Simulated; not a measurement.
Two members of one family (Series GeCl2X2), computed with an electronic-structure code in the gas phase. The two geometries come from different levels. Binding counts from free atoms in the multiplicity of their measured ground term, without zero-point energy. A dash marks a value that wasn't run or was left out as unsound. The structures are stationary points that may keep the symmetry of their start.

First: Ge(CF3)2Cl2 (singlet, charge 0, r2SCAN-D4/def2-SVP geometry).

```xyz
11

Ge    0.540    0.372   -0.356
C    -1.404    0.514   -0.800
F    -1.618    1.392   -1.785
F    -2.094    0.910    0.280
F    -1.879   -0.679   -1.185
C     0.857   -0.890    1.161
F     0.349   -2.096    0.868
F     0.256   -0.441    2.272
F     2.161   -1.032    1.414
Cl    1.253    2.305    0.205
Cl    1.578   -0.354   -2.074
```

```csv
level,HOMO (eV),LUMO (eV),gap (eV),vertical IE (eV),vertical triplet (eV),binding per atom (eV)
PBE-D4/def2-SVP,-7.68,-2.03,5.65,–,–,4.23
PBE-D4/def2-TZVP,-7.94,-2.37,5.57,10.56,5.50,4.10
r2SCAN-D4/def2-TZVP,-8.33,-2.16,6.16,–,5.83,3.93
PBE0-D4/def2-SVP,-9.34,-1.20,8.14,–,–,4.00
PBE0-D4/def2-TZVP,-9.46,-1.44,8.02,11.30,6.23,3.91
```

Second: Ge(iPr)2Cl2 (singlet, charge 0, PBE-D4/def2-SVP geometry).

| atom | x (Å) | y (Å) | z (Å) |
| --- | --- | --- | --- |
| Ge1 | 0.638 | 0.436 | -0.249 |
| C2 | 0.532 | -0.208 | 1.618 |
| C3 | -0.779 | 0.282 | 2.248 |
| C4 | 1.775 | 0.210 | 2.408 |
| H5 | 0.509 | -1.317 | 1.520 |
| H6 | -1.674 | -0.074 | 1.697 |
| H7 | -0.819 | 1.391 | 2.277 |
| H8 | -0.868 | -0.080 | 3.294 |
| H9 | 1.729 | -0.182 | 3.446 |
| H10 | 2.704 | -0.172 | 1.938 |
| H11 | 1.857 | 1.315 | 2.466 |
| C12 | -0.833 | -0.002 | -1.499 |
| C13 | -1.022 | -1.523 | -1.546 |
| C14 | -0.578 | 0.620 | -2.875 |
| H15 | -1.726 | 0.474 | -1.036 |
| H16 | -1.257 | -1.953 | -0.550 |
| H17 | -0.110 | -2.028 | -1.927 |
| H18 | -1.859 | -1.790 | -2.227 |
| H19 | -1.424 | 0.405 | -3.562 |
| H20 | -0.457 | 1.720 | -2.810 |
| H21 | 0.344 | 0.206 | -3.333 |
| Cl22 | 2.489 | -0.351 | -1.134 |
| Cl23 | 0.831 | 2.623 | -0.167 |

Problem. What does the change do? Estimate second minus first.

Solution. 
| level | Δ HOMO (eV) | Δ LUMO (eV) | Δ gap (eV) | Δ vertical IE (eV) | Δ vertical triplet (eV) | Δ binding per atom (eV) |
| --- | --- | --- | --- | --- | --- | --- |
| PBE-D4/def2-SVP | 1.22 | 1.15 | -0.07 | – | – | -0.17 |
| PBE-D4/def2-TZVP | 1.36 | 1.17 | -0.20 | -1.62 | -0.18 | -0.07 |
| r2SCAN-D4/def2-TZVP | 1.50 | 1.24 | -0.26 | – | -0.24 | 0.04 |
| PBE0-D4/def2-SVP | 1.62 | 1.30 | -0.31 | – | – | 0.03 |
| PBE0-D4/def2-TZVP | 1.69 | 1.23 | -0.46 | -1.94 | -0.32 | 0.08 |

Wall time of the runs: PBE-D4/def2-SVP single point (2 runs, 11 to 23 atoms), 2.9 to 4.2 s each; PBE0-D4/def2-SVP single point (2 runs, 11 to 23 atoms), 4.8 to 7.5 s each; PBE-D4/def2-TZVP single point (7 runs, 11 to 23 atoms), 8 to 22 s each; PBE-D4/def2-SVP relaxation (23 atoms), 27 s; r2SCAN-D4/def2-TZVP single point (4 runs, 11 to 23 atoms), 15 to 45 s each; PBE0-D4/def2-TZVP single point (7 runs, 11 to 23 atoms), 17 to 65 s each; r2SCAN-D4/def2-SVP relaxation (11 atoms), 74 s. They ran on 4 threads of Arm Neoverse V1 or Arm Neoverse V2. Launch command: `dft run in.yaml --threads 4 --pin off --events-out ev --progress --plain --max-ram 6963MiB`. Each time covers all that its run computed. The hosts were shared, and the program was a development build.
